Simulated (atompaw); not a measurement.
Logarithmic derivatives: carbon (C), PAW (atompaw)

atompaw 4.2.0.5 input, output lines left out:

```
C 6
GGA-PBE scalarrelativistic loggrid 1500 logderivrange -3 5 201
2 2 0 0 0 0
2 1 1.5
0 0 0
c
v
v
1
3.00 2.75 2.25 2.55
y
-0.95
n
y
1.15
n
custom polynom gramschmidtortho gaussian
bessel
0.85
3.00
3.00
3.00
```

The phase is arctan(r·u′/u) with u = r·R(r), unwrapped; energies in Ry, scanned from -3 to 5 Ry. A pole is an energy at which the radial function vanishes at the test radius. The pseudo phase is shifted by a multiple of π to meet the all-electron one at the reference energy, and phase errors are pseudo minus all-electron; the curves can meet again beyond the range given. Levels narrower than the energy grid can be missing from the lists of poles.

```csv
channel,radius (bohr),reference energy (Ry),"poles, all-electron","poles, pseudo",unbroken range about the reference energy with phases within 0.05 rad,phase error 1 Ry above the reference energy (rad)
s,3.00,-1.42,"-1.29, 2.79","-1.29, 0.61, 2.89",below 0.1,-0.001
p,3.00,-0.79,"-0.61, 2.83","-0.61, 2.77",below 4.4,-0.004
```

Phases in the p channel:

```json
{"E (Ry)": "-3.00", "all-electron": "1.361", "pseudo": "1.360"}
{"E (Ry)": "-2.52", "all-electron": "1.336", "pseudo": "1.335"}
{"E (Ry)": "-2.04", "all-electron": "1.298", "pseudo": "1.297"}
{"E (Ry)": "-1.56", "all-electron": "1.225", "pseudo": "1.223"}
{"E (Ry)": "-1.08", "all-electron": "0.919", "pseudo": "0.915"}
{"E (Ry)": "-0.60", "all-electron": "-1.579", "pseudo": "-1.580"}
{"E (Ry)": "-0.12", "all-electron": "-1.850", "pseudo": "-1.853"}
{"E (Ry)": "0.36", "all-electron": "-2.101", "pseudo": "-2.105"}
{"E (Ry)": "0.84", "all-electron": "-2.911", "pseudo": "-2.915"}
{"E (Ry)": "1.32", "all-electron": "-4.153", "pseudo": "-4.154"}
{"E (Ry)": "1.80", "all-electron": "-4.496", "pseudo": "-4.499"}
{"E (Ry)": "2.28", "all-electron": "-4.627", "pseudo": "-4.632"}
{"E (Ry)": "2.76", "all-electron": "-4.703", "pseudo": "-4.711"}
{"E (Ry)": "3.24", "all-electron": "-4.761", "pseudo": "-4.774"}
{"E (Ry)": "3.72", "all-electron": "-4.820", "pseudo": "-4.841"}
{"E (Ry)": "4.20", "all-electron": "-4.897", "pseudo": "-4.935"}
{"E (Ry)": "4.68", "all-electron": "-5.042", "pseudo": "-5.125"}
```

The atompaw run behind this took 0.47 s of wall time on one thread (processor not recorded).
